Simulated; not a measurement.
Geometry optimisation of C₅H₄CuF₆O₂P⁺, that is Cu(hfac)(PH3) with one electron fewer.

```yaml
crystal:
  periodic: [false, false, false]
  atoms:
    - {symbol: Cu, position_ang: [-0.889949, -1.502641, 0.263700]}
    - {symbol: O, position_ang: [1.019269, -1.134943, -0.075967]}
    - {symbol: C, position_ang: [1.457162, 0.043859, -0.246286]}
    - {symbol: C, position_ang: [2.982659, 0.100945, -0.487611]}
    - {symbol: F, position_ang: [3.319041, -0.682110, -1.533114]}
    - {symbol: F, position_ang: [3.638157, -0.354231, 0.602224]}
    - {symbol: F, position_ang: [3.428278, 1.351339, -0.745681]}
    - {symbol: C, position_ang: [0.738847, 1.257726, -0.229398]}
    - {symbol: C, position_ang: [-0.648504, 1.333417, 0.014350]}
    - {symbol: C, position_ang: [-1.307620, 2.730961, 0.050562]}
    - {symbol: F, position_ang: [-2.365772, 2.771094, -0.784045]}
    - {symbol: F, position_ang: [-0.458957, 3.721844, -0.306132]}
    - {symbol: F, position_ang: [-1.750598, 2.996560, 1.299263]}
    - {symbol: O, position_ang: [-1.464543, 0.386013, 0.230589]}
    - {symbol: H, position_ang: [1.287851, 2.189085, -0.404012]}
    - {symbol: P, position_ang: [-1.972769, -3.334265, 0.537199]}
    - {symbol: H, position_ang: [-1.383368, -4.451389, 1.216441]}
    - {symbol: H, position_ang: [-2.398515, -4.050756, -0.627968]}
    - {symbol: H, position_ang: [-3.230671, -3.372517, 1.225895]}
basis:
  gaussian: {orbitals: def2-SVP}
total_charge: 1
magnetization: {spin_polarized: true, initial_magnetization: 1}
hamiltonian: {xc: pbe, dispersion: d4}
scf: {lower_state_search: "off"}
output: {orbitals: {seedname: orbitals}}
relax: {f_tol: 0.03, max_steps: 70}
```

```sh
$ dft run in.yaml --threads 2 --pin off --events-out ev --progress --plain --max-ram 32768MiB --backend cuda --devices 0, --max-vram 18GiB
```

Shortened log:

```
Functional definition: PBE
mean field -79503.54069844 eV, -2921.7012312322 hartree, gradient 3.3e-6 eV, S^2 0.751811; 0 other end points of the search recorded, 0 dependent functions left out
relax step   1: F+E_penalty+E_count = -79504.11580287 eV  Δ(F+E_penalty+E_count) = +0.000e0 eV  max|allowed force component| = 1.962e0 eV/Å  Δτ_max = 0.0000 Å  (28 SCF iters, accepted)
mean field -79503.77221343 eV, -2921.7097392513 hartree, gradient 1.9e-6 eV, S^2 0.751755; 0 other end points of the search recorded, 0 dependent functions left out
relax step   2: F+E_penalty+E_count = -79504.34666175 eV  Δ(F+E_penalty+E_count) = -2.309e-1 eV  max|allowed force component| = 9.172e-1 eV/Å  Δτ_max = 0.0774 Å  (27 SCF iters, accepted)
mean field -79503.83906681 eV, -2921.7121960678 hartree, gradient 2.6e-6 eV, S^2 0.751701; 0 other end points of the search recorded, 0 dependent functions left out
relax step   3: F+E_penalty+E_count = -79504.41235730 eV  Δ(F+E_penalty+E_count) = -6.570e-2 eV  max|allowed force component| = 1.961e-1 eV/Å  Δτ_max = 0.0503 Å  (26 SCF iters, accepted)
mean field -79503.84193799 eV, -2921.7123015814 hartree, gradient 2.1e-6 eV, S^2 0.751690; 0 other end points of the search recorded, 0 dependent functions left out
relax step   4: F+E_penalty+E_count = -79504.41540310 eV  Δ(F+E_penalty+E_count) = -3.046e-3 eV  max|allowed force component| = 6.239e-2 eV/Å  Δτ_max = 0.0198 Å  (26 SCF iters, accepted)
mean field -79503.84220030 eV, -2921.7123112211 hartree, gradient 1.3e-6 eV, S^2 0.751693; 0 other end points of the search recorded, 0 dependent functions left out
relax step   5: F+E_penalty+E_count = -79504.41571266 eV  Δ(F+E_penalty+E_count) = -3.096e-4 eV  max|allowed force component| = 2.825e-2 eV/Å  Δτ_max = 0.0070 Å  (27 SCF iters, accepted)
Total energy: -79504.41577545 eV, -2921.7333897193 hartree
Atom 0 at    -0.870305    -1.454849     0.259155 Å, force    -0.015019    -0.006352     0.000329 eV/Å
Atom 1 at     0.963482    -1.052216    -0.071461 Å, force     0.005712    -0.016097     0.000567 eV/Å
Atom 2 at     1.459616     0.103754    -0.248625 Å, force     0.010381     0.025159    -0.003998 eV/Å
Atom 3 at     3.009034     0.083017    -0.491670 Å, force    -0.013287     0.000983     0.003360 eV/Å
Atom 4 at     3.271257    -0.713337    -1.530795 Å, force    -0.000728    -0.003278    -0.005145 eV/Å
Atom 5 at     3.601258    -0.394857     0.607390 Å, force     0.000400    -0.004175     0.001750 eV/Å
Atom 6 at     3.462936     1.314724    -0.744946 Å, force     0.003213     0.000681     0.001369 eV/Å
Atom 7 at     0.784307     1.335020    -0.236352 Å, force    -0.006496    -0.012297     0.001547 eV/Å
Atom 8 at    -0.598643     1.368626     0.005422 Å, force     0.014519     0.028250    -0.007252 eV/Å
Atom 9 at    -1.333943     2.753079     0.053254 Å, force     0.009256    -0.011931     0.001779 eV/Å
Atom 10 at    -2.368208     2.723803    -0.789909 Å, force    -0.002924    -0.001021    -0.005604 eV/Å
Atom 11 at    -0.501571     3.740748    -0.291713 Å, force     0.000433     0.002702     0.002928 eV/Å
Atom 12 at    -1.771007     2.951821     1.301373 Å, force    -0.004836    -0.001411     0.002082 eV/Å
Atom 13 at    -1.370103     0.381651     0.215992 Å, force    -0.010087    -0.007617     0.004595 eV/Å
Atom 14 at     1.334984     2.266144    -0.409611 Å, force     0.001606     0.002437     0.000312 eV/Å
Atom 15 at    -2.023547    -3.436626     0.534668 Å, force     0.005868     0.004246    -0.003123 eV/Å
Atom 16 at    -1.361967    -4.484383     1.239024 Å, force     0.003432     0.001112     0.002378 eV/Å
Atom 17 at    -2.431444    -4.117900    -0.648746 Å, force    -0.000317    -0.001855    -0.000431 eV/Å
Atom 18 at    -3.256138    -3.368226     1.247559 Å, force    -0.001127     0.000466     0.002556 eV/Å
Dipole moment:    -0.936074    -1.580321     0.231388 e Å
Checks for a lower state left out: stability, starts, cluster_reference, orbital_swaps, neighbouring_geometries, increment
```

Hardware: 2 threads of AMD EPYC 7R13 on a shared host and a share (18 GiB) of an NVIDIA H100 80GB HBM3. Wall time 16 s, peak host memory 0.91 GiB.

The relaxation made no stability test and no search for a lower SCF solution. No other spin state of charge 1 was run.
